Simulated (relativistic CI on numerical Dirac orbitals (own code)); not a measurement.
Cf²⁺: O4,5 absorption edge

Computed with this model: Dirac-Coulomb-Breit CI, orbitals from a KLI potential per configuration, model QED (radiative potential, 1s self-energy scaled to tabulated hydrogen-like ionisation energies), valence Slater integrals scaled by 0.8, multiplet model of core-to-valence dipole absorption; configurations [Rn] 5f10 → [Xe] 4f14 5d9 5f11 6s2 6p6; 300 K; Lorentzian 0.6 eV and Gaussian 0.3 eV FWHM. Energies are those of the free ion, without screening or charge transfer. The branching ratio is the share of the lower-energy edge in the whole absorption, uncertain by about 0.02 where the edges overlap. S is read from ⟨S²⟩ = S(S + 1).

Field parameters in Wybourne normalisation. The field is a parameter set, without covalency.

free ion: ground-state S = 1.80, centroid 129.94 eV. Peaks (eV, height): 122.4 (28), 125.5 (32), 126.6 (27), 127.7 (100), 129.1 (35), 130.7 (65), 131.9 (30), 132.9 (68), 134.4 (37), 135.2 (34).

D3d, B20 = 2450, B40 = 100, B43 = 1480, B60 = -10, B63 = 1040, B66 = -520 cm⁻¹: ground-state S = 1.81, centroid 129.96 eV. Peaks (eV, height): 122.4 (29), 125.5 (33), 126.6 (28), 127.8 (100), 129.1 (35), 130.7 (67), 132.9 (68), 134.4 (36), 135.3 (33).

Strongest unbroadened transitions for free ion:

```
Energy (eV)  Relative strength
     122.34               28.2
     125.49               28.0
     126.53               15.6
     127.73              100.0
     128.52               14.0
     129.10               16.5
     129.45                8.6
     130.30               15.2
     130.57                4.2
     130.70               51.4
     131.52               11.1
     131.92               11.3
     132.40                4.4
     132.73               14.8
     132.96               52.8
     134.36               32.0
     135.26               31.1
     141.49                4.9
```
